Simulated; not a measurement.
The numbers below are computed, except where a source is named.
Species: I+. Configuration: [Kr] 4d10 5s1.75 5p4 6p0.25 (fractional occupations, a model configuration). Code: a radial shooting solver on a logarithmic mesh with Libxc functionals. Model: scalar-relativistic Kohn-Sham, exchange-only LDA, spin-polarised, spherical densities, point nucleus; open shells are filled with parallel spins first (spin-orbit coupling, left out, can overturn this in heavy ions).

Normalised radial functions P(r) = r R(r), r in bohr:

| r | 4d down | 5s down | 5p up |
|---|---|---|---|
| 0.001109 | 0.0000 | 0.0270 | 0.0005 |
| 0.001527 | 0.0000 | 0.0354 | 0.0009 |
| 0.002103 | 0.0000 | 0.0460 | 0.0015 |
| 0.002896 | 0.0001 | 0.0590 | 0.0027 |
| 0.003988 | 0.0001 | 0.0742 | 0.0047 |
| 0.005491 | 0.0004 | 0.0910 | 0.0081 |
| 0.007562 | 0.0009 | 0.1072 | 0.0140 |
| 0.01041 | 0.0021 | 0.1190 | 0.0238 |
| 0.01434 | 0.0050 | 0.1198 | 0.0394 |
| 0.01975 | 0.0117 | 0.1005 | 0.0626 |
| 0.0272 | 0.0265 | 0.0520 | 0.0941 |
| 0.03746 | 0.0574 | -0.0286 | 0.1298 |
| 0.05158 | 0.1173 | -0.1256 | 0.1568 |
| 0.07104 | 0.2212 | -0.1929 | 0.1501 |
| 0.09783 | 0.3738 | -0.1626 | 0.0802 |
| 0.1347 | 0.5420 | 0.0027 | -0.0576 |
| 0.187 | 0.6254 | 0.2257 | -0.2037 |
| 0.2575 | 0.4674 | 0.2761 | -0.2177 |
| 0.3547 | -0.0073 | 0.0130 | -0.0181 |
| 0.4884 | -0.6490 | -0.3606 | 0.2725 |
| 0.6726 | -1.0929 | -0.3839 | 0.3499 |
| 0.9263 | -1.0769 | 0.0967 | 0.0499 |
| 1.276 | -0.7142 | 0.6653 | -0.4275 |
| 1.757 | -0.3209 | 0.8405 | -0.7300 |
| 2.419 | -0.0926 | 0.5983 | -0.6845 |
| 3.332 | -0.0154 | 0.2605 | -0.4102 |
| 4.588 | -0.0012 | 0.0651 | -0.1538 |
| 6.318 | 0.0000 | 0.0081 | -0.0333 |
| 8.701 | 0.0000 | 0.0004 | -0.0035 |
| 11.98 | 0.0000 | 0.0000 | -0.0001 |
| 16.5 | 0.0000 | 0.0000 | 0.0000 |
| 22.72 | 0.0000 | 0.0000 | 0.0000 |

4d down: eigenvalue -59.696 eV, 1 radial node at r = 0.353 bohr, <r> = 0.919 bohr, 90 % of the charge inside 1.40 bohr. 5s down: eigenvalue -25.464 eV, 4 radial nodes at r = 0.0338, 0.134, 0.358, 0.881 bohr, <r> = 1.91 bohr, 90 % of the charge inside 2.77 bohr. 5p up: eigenvalue -16.362 eV, 3 radial nodes at r = 0.119, 0.362, 0.959 bohr, <r> = 2.30 bohr, 90 % of the charge inside 3.39 bohr.

The calculation behind this needed 0.23 s of wall time on one thread (processor not recorded).
